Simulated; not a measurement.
Reactions of C₂H₅FOSi (`FC1OC1[SiH3]`).

Program: an electronic-structure code. Geometries: PBE0-D4/def2-TZVP. ΔE: electronic, gas phase. CBS: MP2 limit from def2 TZ/QZ plus the TZ coupled-cluster correction, frozen cores. Double bonds are as drawn, so ΔE can hold a change between cis and trans. Functionals use def2-TZVPP. B3LYP here is the variant with VWN-RPA as its local correlation; programs differ in this. For Ge, Se outer-core shells are correlated without core-valence functions, which leaves a few kJ/mol of doubt a bond. Scalar relativity is left out up to krypton. Each species was taken in one conformer, which may not be the lowest.

```csv
reaction,CCSD/CBS(def2) (kJ/mol),B3LYP-D4 (kJ/mol),PBE0-D4 (kJ/mol)
`F[C@H]1O[C@H]1[SiH3]` + `F[CH2][GeH3]` → `F[CH]([SiH3])[GeH3]` + `FC1CO1`,3,4,3
`F[C@H]1O[C@H]1[SiH3]` + `C=C[SiH2]O` → `O[SiH2]/C=C/[SiH3]` + `FC1CO1`,-9,-10,-11
`F[C@H]1O[C@H]1[SiH3]` + `F[SiH2]B[SiH3]` → `[SiH3]B[SiH2][SiH3]` + `F[C@@H]1O[C@H]1F`,171,156,136
`F[C@H]1O[C@H]1[SiH3]` + `B[SiH](O)[SiH3]` → `B[SiH]([SiH3])O[SiH3]` + `FC1CO1`,-118,-117,-107
`F[C@H]1O[C@H]1[SiH3]` + `C/C=N/C` → `C/N=C(\C)[SiH3]` + `FC1CO1`,17,17,17
`F[C@H]1O[C@H]1[SiH3]` + `ClB[SeH]` → `[SiH3][Se]BCl` + `FC1CO1`,-69,-65,-70
`F[C@H]1O[C@H]1[SiH3]` + `[SiH3]SS` → `[SiH3]SS[SiH3]` + `FC1CO1`,-70,-70,-73
```

(1) Give the CCSD(T)/CBS values in the same order. (An estimate is asked.)

Largest T1 diagnostic: 0.015, for `[SiH3]B[SiH2][SiH3]`.

## Answers

(1) The calculation gave: 3, -9, 166, -114, 16, -68, -71 kJ/mol.

Wall-clock times of runs on species here (5 to 14 atoms): PBE0-D4/def2-TZVPP single point (17 runs), 0.95 to 5.5 s each; B3LYP-D4/def2-TZVPP single point (17 runs), 1.4 to 9.5 s each; CCSD(T)/def2-TZVPP single point (17 runs), 25 s to 11 min each; PBE0-D4/def2-TZVP vibrational analysis (10 runs), 34 s to 4 min each. They ran on 2 to 4 threads of various Arm Neoverse and Intel Xeon processors (where recorded). Some hosts were shared, so the times are rough. The program was a development build.
